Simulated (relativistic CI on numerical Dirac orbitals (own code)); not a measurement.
**Energy levels of Th XLIX**

Method of calculation: Dirac-Coulomb-Breit CI, separate exchange-only KLI orbitals for each configuration, model QED, unscaled Slater integrals (own radial code, finite nucleus).

Configurations in the expansion (outside the closed core [Ar] 3d10): 4s²4p⁶4d⁶, 4s²4p⁶4d⁵4f, 4s²4p⁵4d⁷, 4s²4p⁵4d⁶4f, 4s4p⁶4d⁷, 4s4p⁶4d⁶4f, 4s²4p⁶4d⁵5s, 4s²4p⁶4d⁴4f5s, 4s²4p⁶4d⁵5d, 4s4p⁶4d⁶5s, 4s²4p⁶4d⁵6s, 4p⁶4d⁸, 4p⁵4d⁹, 4p⁵4d⁸4f, 4s²4p⁶4d⁴5s², 4s²4p⁶4d³4f5s², 4s²4p⁵4d⁴4f5s², 4s4p⁶4d⁴4f5s². Double excitations out of closed p, d and f shells are left out; levels of such configurations are missing from the list, as are those of other unlisted configurations, and high levels can miss mixing partners.

The lowest level is 4s²4p⁶4d⁶ ³F4, with 41 % of that term; Hund's rules for 4s²4p⁶4d⁶ give ⁵D with J = 4, of which the calculation keeps J, while another term leads.

```
No.  Configuration  Term  J   E (eV)   %  Lifetime (s)        jj configuration (%)
  1      4s²4p⁶4d⁶    ³F  4    0.000  41                              4d5/2^2 (98)
  2      4s²4p⁶4d⁶    ³P  2    4.348  37      6.52e+01                4d5/2^2 (98)
  3      4s²4p⁶4d⁶    ³P  0   15.488  56      1.60e-01                4d5/2^2 (95)
  4      4s²4p⁶4d⁶    ⁵D  3   46.041  58      7.71e-07        4d3/2^3 4d5/2^3 (98)
  5      4s²4p⁶4d⁶    ⁵D  4   46.563  46      8.69e-07        4d3/2^3 4d5/2^3 (98)
  6      4s²4p⁶4d⁶    ⁵D  1   48.957  44      6.76e-07        4d3/2^3 4d5/2^3 (98)
  7      4s²4p⁶4d⁶    ³G  5   51.030  61      3.90e-06        4d3/2^3 4d5/2^3 (99)
  8      4s²4p⁶4d⁶    ³H  6   51.076  64      1.03e-02        4d3/2^3 4d5/2^3 (99)
  9      4s²4p⁶4d⁶    ³F  2   55.051  47      1.33e-06        4d3/2^3 4d5/2^3 (98)
 10      4s²4p⁶4d⁶    ³D  3   55.971  32      2.12e-06        4d3/2^3 4d5/2^3 (98)
 11      4s²4p⁶4d⁶    ³P  0   60.597  61      6.26e-05        4d3/2^3 4d5/2^3 (94)
 12      4s²4p⁶4d⁶    ³P  1   63.675  69      1.78e-06        4d3/2^3 4d5/2^3 (98)
 13      4s²4p⁶4d⁶    ¹G  4   63.837  46      3.52e-05        4d3/2^3 4d5/2^3 (98)
 14      4s²4p⁶4d⁶    ³D  2   64.387  28      7.18e-06        4d3/2^3 4d5/2^3 (95)
 15      4s²4p⁶4d⁶    ³F  3   64.718  57      2.97e-06        4d3/2^3 4d5/2^3 (99)
 16      4s²4p⁶4d⁶    ⁵D  2   95.480  64      3.64e-07        4d3/2^2 4d5/2^4 (98)
 17      4s²4p⁶4d⁶    ⁵D  0   97.308  65      3.26e-07        4d3/2^2 4d5/2^4 (98)
 18      4s²4p⁶4d⁶    ³H  4   98.814  41      4.58e-07        4d3/2^2 4d5/2^4 (99)
 19      4s²4p⁶4d⁶    ⁵D  3  100.321  33      4.88e-07        4d3/2^2 4d5/2^4 (97)
 20      4s²4p⁶4d⁶    ³H  5  101.146  61      7.89e-07        4d3/2^2 4d5/2^4 (99)
 21      4s²4p⁶4d⁶    ¹I  6  103.054  64      1.33e-06        4d3/2^2 4d5/2^4 (99)
 22      4s²4p⁶4d⁶    ³F  3  104.944  43      7.08e-07        4d3/2^2 4d5/2^4 (99)
 23      4s²4p⁶4d⁶    ³D  1  105.817  51      5.76e-07        4d3/2^2 4d5/2^4 (97)
 24      4s²4p⁶4d⁶    ¹G  4  107.315  49      9.37e-07        4d3/2^2 4d5/2^4 (98)
 25      4s²4p⁶4d⁶    ³F  2  108.028  35      8.23e-07        4d3/2^2 4d5/2^4 (97)
 26      4s²4p⁶4d⁶    ³F  2  114.971  64      5.19e-07        4d3/2^2 4d5/2^4 (98)
 27      4s²4p⁶4d⁶    ³F  4  117.073  62      8.39e-07        4d3/2^2 4d5/2^4 (98)
 28      4s²4p⁶4d⁶    ¹D  2  126.607  75      9.33e-07        4d3/2^2 4d5/2^4 (98)
 29      4s²4p⁶4d⁶    ¹S  0  136.916  79      6.67e-07        4d3/2^2 4d5/2^4 (96)
 30      4s²4p⁶4d⁶    ³P  1  149.155  59      2.23e-07          4d3/2 4d5/2^5 (99)
 31      4s²4p⁶4d⁶    ¹G  4  155.996  36      3.29e-07          4d3/2 4d5/2^5 (98)
 32      4s²4p⁶4d⁶    ³P  2  159.112  29      3.43e-07          4d3/2 4d5/2^5 (98)
 33      4s²4p⁶4d⁶    ³F  3  160.152  37      3.64e-07          4d3/2 4d5/2^5 (98)
 34      4s²4p⁶4d⁶    ³P  0  206.672  61      1.79e-07                4d5/2^6 (98)
 35      4d⁵(2F)4f   ³H°  4  267.757  19      8.30e-10            4d5/2 4f5/2 (94)
 36      4d⁵(2D)4f   ³F°  3  269.268  18      1.01e-09            4d5/2 4f5/2 (92)
 37      4d⁵(2F)4f   ³F°  2  271.796  23      3.00e-09            4d5/2 4f5/2 (95)
 38      4d⁵(4P)4f   ⁵D°  1  274.383  24      3.38e-10            4d5/2 4f5/2 (87)
 39     4p⁵4d⁷(4F)   ⁵G°  6  274.444  59      8.07e-11        4p3/2^3 4d5/2^3 (93)
 40    4s²4p⁶4d⁵4f   ³G°  5  274.462  17      1.58e-09            4d5/2 4f5/2 (83)
 41      4d⁵(2D)4f   ³P°  0  276.851  39      3.73e-09            4d5/2 4f5/2 (91)
 42     4p⁵4d⁷(2G)   ³G°  5  277.170  38      3.36e-11        4p3/2^3 4d5/2^3 (82)
 43     4p⁵4d⁷(2P)   ³D°  3  278.659  45      4.47e-11        4p3/2^3 4d5/2^3 (86)
 44     4p⁵4d⁷(2D)   ³P°  0  279.913  56      7.80e-11        4p3/2^3 4d5/2^3 (94)
 45     4p⁵4d⁷(2P)   ³P°  2  280.650  21      3.34e-11        4p3/2^3 4d5/2^3 (58)
 46     4p⁵4d⁷(2D)   ³F°  4  282.256  18      5.39e-11            4d5/2 4f7/2 (57)
 47      4d⁵(4P)4f   ⁵G°  6  289.164  28      1.82e-09            4d5/2 4f7/2 (91)
 48     4p⁵4d⁷(2D)   ³F°  4  290.646  46      8.77e-11        4p3/2^3 4d5/2^3 (82)
 49     4p⁵4d⁷(2D)   ³P°  2  290.788  33      7.27e-11        4p3/2^3 4d5/2^3 (93)
 50     4p⁵4d⁷(4F)   ³F°  4  295.074  17      3.02e-12        4p3/2^3 4d5/2^3 (43)
 51     4p⁵4d⁷(2P)   ³D°  3  295.291  26      3.33e-12        4p3/2^3 4d5/2^3 (61)
 52     4p⁵4d⁷(2D)   ³D°  3  296.555  30      3.84e-11        4p3/2^3 4d5/2^3 (53)
 53      4d⁵(2D)4f   ³G°  5  297.498  17      3.63e-12            4d5/2 4f7/2 (59)
 54     4p⁵4d⁷(2D)   ³P°  1  298.706  17      3.45e-12        4p3/2^3 4d5/2^3 (43)
 55      4d⁵(2F)4f   ³D°  2  299.901  16      3.74e-12            4d5/2 4f7/2 (43)
 56     4p⁵4d⁷(2D)   ³D°  3  300.079  20      3.60e-12        4p3/2^3 4d5/2^3 (41)
 57     4p⁵4d⁷(2P)   ¹P°  1  301.322  17      1.90e-11        4p3/2^3 4d5/2^3 (61)
 58      4d⁵(2D)4f   ³D°  1  310.153  24      3.80e-12            4d5/2 4f7/2 (36)
 59      4d⁵(4G)4f   ⁵I°  4  312.218  20      1.09e-09  4d3/2^3 4d5/2^2 4f5/2 (93)
 60      4d⁵(6S)4f   ⁷F°  3  312.845  19      2.11e-10  4d3/2^3 4d5/2^2 4f5/2 (91)
 61      4d⁵(6S)4f   ⁷F°  2  314.189  22      4.85e-11  4d3/2^3 4d5/2^2 4f5/2 (88)
 62      4d⁵(4G)4f   ³P°  0  314.708  30      5.41e-10  4d3/2^3 4d5/2^2 4f5/2 (86)
 63      4d⁵(2F)4f   ³D°  1  315.701  28      1.54e-11  4d3/2^3 4d5/2^2 4f5/2 (81)
 64      4d⁵(4G)4f   ⁵I°  5  315.872  27      5.52e-10  4d3/2^3 4d5/2^2 4f5/2 (93)
 65      4d⁵(2H)4f   ³K°  6  316.202  28      1.44e-09  4d3/2^3 4d5/2^2 4f5/2 (95)
 66      4d⁵(2F)4f   ³I°  5  316.921  19      4.19e-10  4d3/2^3 4d5/2^2 4f5/2 (93)
 67      4d⁵(4D)4f   ⁵G°  3  317.521  23      3.50e-11  4d3/2^3 4d5/2^2 4f5/2 (92)
 68      4d⁵(4G)4f   ³G°  4  318.029  19      2.22e-10  4d3/2^3 4d5/2^2 4f5/2 (94)
 69      4d⁵(4D)4f   ⁵G°  2  318.144  47      1.11e-09  4d3/2^3 4d5/2^2 4f5/2 (94)
 70      4d⁵(2H)4f   ³K°  7  319.042  31      4.51e-08  4d3/2^3 4d5/2^2 4f5/2 (93)
```

Energies count from the lowest computed level; ° marks odd parity; lifetimes are radiative, by E1, M1, E2, M2, E3 decay to levels of this space only. Percentages are summed over parent terms; the parents shown are those of the largest component, closed shells are left out there. Filled j subshells are mostly left out of the jj labels.

The mean weight of the leading LS term, summed over parents, in these 70 levels is 39 %, and that of the leading jj configuration (from the same eigenvectors) 88 %, so jj coupling describes them better and the LS labels are nominal.

At this charge energies of transitions that change n are usually good to better than 1 %, and those within a shell (Δn = 0) to a few per cent.

LS names give the leading component of a level, which can be under half, so a name can repeat, a term be missing and a line seem to break the LS rules.

Run time: the run behind this needed 14 s (wall time) on one thread of Intel Xeon Platinum 8488C (Sapphire Rapids). The host was shared with other jobs, which can slow a run.
